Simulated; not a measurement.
Reactions of `C=CB(C)[SiH3]`.

Isolated molecules relaxed with PBE0-D4/def2-TZVP; ΔE leaves out vibrations. CBS: MP2 limit from def2 TZ/QZ plus the TZ coupled-cluster correction, frozen cores. This one scheme is used for every species. Functionals use def2-TZVPP. Elements past krypton have def2 core potentials. For Te outer-core shells are correlated without core-valence functions, which leaves a few kJ/mol of doubt a bond. One conformer a species, not always the lowest.

```tsv
reaction	CCSD(T)/CBS(def2) (kJ/mol)
`C=CB(C)[SiH3]` + HCl → `C=CB(C)Cl` + SiH₄	-124
`C=CB(C)[SiH3]` → `BC(=C)C[SiH3]`	24
`C=CB(C)[SiH3]` + `N[Si]O` → `C=CB(N)[SiH3]` + `C[Si]O`	-16
`C=CB(C)[SiH3]` + H₂ → `CB[SiH3]` + ethylene	?
`C=CB(C)[SiH3]` + NH₃ → `C=CB(N)[SiH3]` + CH₄	-133
`C=CB(C)[SiH3]` → `BC[SiH]1CC1`	23
`C=CB(C)[SiH3]` + NH₃ → `CB(N)[SiH3]` + ethylene	?
`C=CB(C)[SiH3]` + `C=N` → `C=NB(C)[SiH3]` + ethylene	?
`C=CB(C)[SiH3]` + `C[SiH2][TeH]` → `C=C[Te][SiH2]C` + `CB[SiH3]`	54
`C=CB(C)[SiH3]` + HCl → `CB([SiH3])Cl` + ethylene	-79
```

Question: Fill in the missing values. (Estimate.)

Answer: The calculation gave: `C=CB(C)[SiH3]` + H₂ → `CB[SiH3]` + ethylene: +5.0 kJ/mol; `C=CB(C)[SiH3]` + NH₃ → `CB(N)[SiH3]` + ethylene: -118.6 kJ/mol; `C=CB(C)[SiH3]` + `C=N` → `C=NB(C)[SiH3]` + ethylene: -99.0 kJ/mol.

Largest T1 diagnostic: 0.015, for `C=NB(C)[SiH3]`.

Wall-clock times of runs on species here: PBE0-D4/def2-TZVP vibrational analysis (17 runs), 0.15 s to 7.9 min each. They ran on 2 to 4 threads of various AMD EPYC, Arm Neoverse and Intel Xeon processors (where recorded), plus one NVIDIA H100 GPU for one of the runs. Some shared hosts and GPUs; development build.
